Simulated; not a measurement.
`BB1CC1`, relaxed with RKS PBE-D4/def2-SVP in the Gaussian-basis code of the program from a rough embedded geometry. The force threshold is 0.03 eV/Å; the program also tests the step.

Charge 0, multiplicity 1.

Start:

```xyz
10

B    -0.757   -0.067   -1.793
B    -0.144    0.000   -0.329
C    -0.298   -0.011    1.255
C     1.112    0.060    0.756
H    -1.947   -0.188   -2.012
H    -0.041    0.009   -2.806
H    -0.706    0.888    1.707
H    -0.506   -1.062    1.693
H     1.753   -0.777    0.756
H     1.535    1.148    0.773
```

```json
{"step": "1", "energy (eV)": "-3512.6692", "largest force (eV/Å)": "4.039", "largest move (Å)": "0.000"}
{"step": "2", "energy (eV)": "-3513.3582", "largest force (eV/Å)": "1.113", "largest move (Å)": "0.195"}
{"step": "3", "energy (eV)": "-3513.5986", "largest force (eV/Å)": "0.585", "largest move (Å)": "0.196"}
{"step": "4", "energy (eV)": "-3513.7548", "largest force (eV/Å)": "0.830", "largest move (Å)": "0.196"}
{"step": "5", "energy (eV)": "-3513.9508", "largest force (eV/Å)": "0.717", "largest move (Å)": "0.200"}
{"step": "6", "energy (eV)": "-3514.0989", "largest force (eV/Å)": "0.396", "largest move (Å)": "0.198"}
{"step": "7", "energy (eV)": "-3514.2069", "largest force (eV/Å)": "0.188", "largest move (Å)": "0.200"}
{"step": "8", "energy (eV)": "-3514.2635", "largest force (eV/Å)": "0.196", "largest move (Å)": "0.200"}
{"step": "9", "energy (eV)": "-3514.2730", "largest force (eV/Å)": "0.057", "largest move (Å)": "0.077"}
{"step": "10", "energy (eV)": "-3514.2735", "largest force (eV/Å)": "0.023", "largest move (Å)": "0.019"}
```

End:

```xyz
10

B    -0.737   -0.066   -1.787
B    -0.124   -0.011   -0.305
C    -0.285    0.151    1.254
C     1.090   -0.079    0.697
H    -1.118   -1.113   -2.285
H    -0.849    0.935   -2.477
H    -0.559    1.154    1.623
H    -0.798   -0.667    1.788
H     1.570   -1.064    0.828
H     1.809    0.758    0.664
```

Hardware: 2 threads of an AMD EPYC 7B13 on a shared host. Wall time 9.5 s, peak host memory 0.13 GiB.
